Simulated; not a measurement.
Reactions of `[SiH3][Si]1([SiH3])BC1`.

Isolated molecules relaxed with PBE0-D4/def2-TZVP; ΔE leaves out vibrations. CCSD(T)/CBS is the MP2 limit (def2-TZVPP, def2-QZVPP) plus CCSD(T) − MP2 in def2-TZVPP, frozen cores. This one scheme is used for every species. DFT in def2-TZVPP. def2 core potentials past Kr. For In, Mg outer-core shells are correlated without core-valence functions, which leaves a few kJ/mol of doubt a bond. One conformer a species, not always the lowest.

| reaction | CCSD(T)/CBS(def2) (eV) |
| --- | --- |
| `[SiH3][Si]1([SiH3])BC1` → `[SiH3]C1B[SiH2][SiH2]1` | -0.97 |
| `[SiH3][Si]1([SiH3])BC1` + `F[CH2][InH2]` → `[SiH3][SiH]1BC1` + `F[CH2][InH][SiH3]` | -0.18 |
| `[SiH3][Si]1([SiH3])BC1` → `[SiH3][SiH]1BC1` + `[SiH2]` | ? |
| `[SiH3][Si]1([SiH3])BC1` + `BC[SiH2]S` → `BC[SiH2]S[SiH3]` + `[SiH3][SiH]1BC1` | -0.49 |
| `[SiH3][Si]1([SiH3])BC1` → `C[SiH2][SiH]1B[SiH2]1` | -0.20 |
| `[SiH3][Si]1([SiH3])BC1` → `[SiH3]B1C[SiH]1[SiH3]` | 0.12 |
| `[SiH3][Si]1([SiH3])BC1` + `CCB(O)S` → `CCB(S)O[SiH3]` + `[SiH3][SiH]1BC1` | ? |
| `[SiH3][Si]1([SiH3])BC1` + `CB(C)N` → `CB(C)N[SiH3]` + `[SiH3][SiH]1BC1` | ? |
| `[SiH3][Si]1([SiH3])BC1` + `[OH][Mg][SH]` → `[SiH3][O][Mg][SH]` + `[SiH3][SiH]1BC1` | -1.10 |
| `[SiH3][Si]1([SiH3])BC1` + `[OH][MgH]` → `[MgH][O][SiH3]` + `[SiH3][SiH]1BC1` | -1.10 |

(1) Fill in the missing values. (Best estimate.)

Largest T1 diagnostic: 0.015, for `[SiH3][Si]1([SiH3])BC1`.

Results:

(1) The program gave: `[SiH3][Si]1([SiH3])BC1` → `[SiH3][SiH]1BC1` + `[SiH2]`: +2.61 eV; `[SiH3][Si]1([SiH3])BC1` + `CCB(O)S` → `CCB(S)O[SiH3]` + `[SiH3][SiH]1BC1`: -0.72 eV; `[SiH3][Si]1([SiH3])BC1` + `CB(C)N` → `CB(C)N[SiH3]` + `[SiH3][SiH]1BC1`: -0.24 eV.

Wall times of runs on species here (3 to 15 atoms): PBE0-D4/def2-TZVPP single point (18 runs), 0.25 to 6 s each on 2 to 4 threads, plus one NVIDIA H100 GPU for one of the runs; CCSD(T)/def2-TZVPP single point (18 runs), 0.35 s to 18 min each on 2 to 4 threads, plus one NVIDIA H100 GPU for one of the runs. They ran on various AMD EPYC, Arm Neoverse and Intel Xeon processors (where recorded). Some hosts and some GPUs were shared, and the program was a development build.
